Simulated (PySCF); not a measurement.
Isomers of C7H6F2, one GFN2-xTB conformer each. Single-point energies are computed at PBE0/pcSseg-1 (PySCF, gas phase, no added dispersion term), electronic only.

```tsv
SMILES	GFN2-xTB relative energy (kcal/mol)
C=C(C)C#C/C(F)=C\F	65.1
C=C(F)C(=C)C#CCF	66.6
FC(F)c1ccccc1	0.0
```

Conformers: `[CH2:1]=[C:2]([F:3])[C:4](=[CH2:5])[C:6]#[C:7][CH2:8][F:9]` with C1–C2–C4–C5 180°; `[F:1][CH:2]([F:3])[c:4]1[cH:5][cH:6][cH:7][cH:8][cH:9]1` with F1–C2–C4–C5 -61°.

Problem. What does PBE0/pcSseg-1 give for the same structures?

Solution. 
```
            SMILES  PBE0/pcSseg-1 E (Eh)  PBE0/pcSseg-1 (kcal/mol)  GFN2-xTB (kcal/mol)  point group
     FC(F)c1ccccc1            -469.48398                       0.0                  0.0      near Cs
  C=C(F)C(=C)C#CCF            -469.35640                      80.1                 66.6           Cs
C=C(C)C#C/C(F)=C\F            -469.35562                      80.5                 65.1           Cs
```

Both levels put the same isomer lowest; measured from each level's own lowest isomer, the values differ by up to 15.4 kcal/mol (C=C(C)C#C/C(F)=C\F: 65.1 against 80.5). As drawn, the lowest has an aromatic ring and two fluorines on one carbon, which the highest lacks; the highest has a C≡C bond and a C=C bond outside aromatic rings, which the lowest lacks. Neighbours under 2.5 kcal/mol apart (C=C(F)C(=C)C#CCF and C=C(C)C#C/C(F)=C\F) can change places with a better method, another conformer or zero-point energy.

Problem. Which frontier levels, dipoles and rotational constants go with these structures?

Solution. 
| SMILES | HOMO (eV, PBE0/pcSseg-1) | LUMO (eV) | dipole (D) | A, B, C (MHz) |
| --- | --- | --- | --- | --- |
| FC(F)c1ccccc1 | -7.73 | -0.82 | 2.45 | 3676, 1079, 977.6 |
| C=C(F)C(=C)C#CCF | -7.07 | -1.58 | 2.02 | 3472, 738.7, 611.5 |
| C=C(C)C#C/C(F)=C\F | -6.64 | -1.59 | 1.23 | 2809, 777.1, 611.0 |

Cost: 3 timed runs behind this (PBE0/pcSseg-1 NMR shielding; inputs of 15 atoms) needed 25 to 46 s of wall time each, on one thread of Arm Neoverse N1 or Arm Neoverse V1 (where recorded). Some hosts were shared with other jobs.
